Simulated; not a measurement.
Reactions of `CSC#N`.

Calculated with an electronic-structure code (gas phase, PBE0-D4/def2-TZVP geometries, no zero-point term in ΔE). CCSD(T)/CBS adds triple-zeta CCSD(T) − MP2 to the extrapolated MP2 energy (def2 sets, frozen cores). This one scheme is used for every species, atoms too. DFT in def2-TZVPP. No spin–orbit coupling; open shells (•) take unrestricted orbitals. Spin–orbit coupling would lower the free atoms: a little for C, S. Elements past krypton have def2 core potentials. Bonds to In are less sure, by a few kJ/mol each and by 10 to 20 or more in all where they break to atoms, as the def2 sets lack core-valence functions. One conformer a species, not always the lowest.

```csv
reaction,MP2/CBS(def2) (kJ/mol),r2SCAN-D4 (kJ/mol),PBE-D4 (kJ/mol),B97M-V (kJ/mol),CCSD(T)/CBS(def2) (kJ/mol)
`CSC#N` → `C1=NCS1`,76,66,56,69,72
`CSC#N` + `[InH3]` → `N#[C][InH2]` + CH₃SH,-79,-61,-54,-55,-82
`CSC#N` → 2 C• + 3 H• + N• + S•,2866,2797,2912,2806,2785
`CSC#N` → `N=C1CS1`,82,60,52,61,81
`CSC#N` → `CN=C=S`,-20,-41,-42,-33,-12
`CSC#N` → `SC1C=N1`,171,162,154,161,166
`CSC#N` → `N=CC=S`,84,71,64,69,69
`CSC#N` → `SC1=NC1`,148,132,123,131,147
`CSC#N` → `NC1=CS1`,184,176,164,181,187
`CSC#N` → `NC=C=S`,109,82,76,85,100
```

Largest T1 diagnostic: 0.016, for `NC=C=S`.

Wall-clock times of runs on species here (4 to 7 atoms): PBE-D4/def2-TZVPP single point (12 runs), 0.4 to 2.9 s each; PBE0-D4/def2-TZVP vibrational analysis (12 runs), 7.5 to 80 s each. They ran on 2 to 4 threads of various AMD EPYC, Arm Neoverse and Intel Xeon processors (where recorded). Some hosts were shared, so the times are rough. The program was a development build.
